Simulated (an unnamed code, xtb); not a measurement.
One start, two levels: [Li(OH2)4]+, ligands placed rigidly round Li1: tetrahedral.

```xyz
13

Li     0.0012     0.0252    -0.0040
O      0.5830     1.2585     1.2941
H      0.2289     2.1192     1.5288
H      1.2965     1.1016     1.9181
O     -0.2846     0.9144    -1.6253
H     -1.0566     0.7771    -2.1784
H      0.2958     1.4833    -2.1351
O     -1.6086    -0.7755     0.5662
H     -2.4132    -0.9645     0.0787
H     -1.7532    -1.1369     1.4421
O      1.3194    -1.3092    -0.2411
H      1.7622    -1.8289     0.4337
H      1.6290    -1.6641    -1.0776
```
Charge +1, spin multiplicity 1.

With GFN2-xTB in xtb 6.7.1 the first stationary point (minimum) lies 0.57 kcal/mol below the start; the intended bonds are there, in a shape that is tetrahedral; point group S4.

Question: What does PBE0-D3(BJ)/def2-TZVP, restricted in the unnamed code give from the same start?

Answer: The same connectivity: the first stationary point (minimum) lies 2.52 kcal/mol below the start; the intended bonds are there, in a shape that is tetrahedral; point group S4.
Distances (Å): Li1–O2 1.942, Li1–O5 1.942, Li1–O8 1.942, Li1–O11 1.942, O2–H3 0.961, O2–H4 0.961, O5–H6 0.961, O5–H7 0.961, O8–H9 0.961, O8–H10 0.961, O11–H12 0.961, O11–H13 0.961; angles (°): O2–Li1–O5 107.9, O2–Li1–O8 110.3, O2–Li1–O11 110.2, O5–Li1–O8 110.3, O5–Li1–O11 110.3, O8–Li1–O11 107.9, Li1–O2–H3 128.4, Li1–O2–H4 125.2, H3–O2–H4 106.2, Li1–O5–H6 125.3, Li1–O5–H7 128.3, H6–O5–H7 106.2, Li1–O8–H9 128.3, Li1–O8–H10 125.2 (the first ones only).  Bonds are judged by distance (1.2 times the sum of covalent radii, 1.32 for bridging hydrogen, 1.5 where pieces are held stiffly; atoms across a flat four-ring of two O, N, S or halogen bridges, and doubly bridged s-block atoms, are not joined).
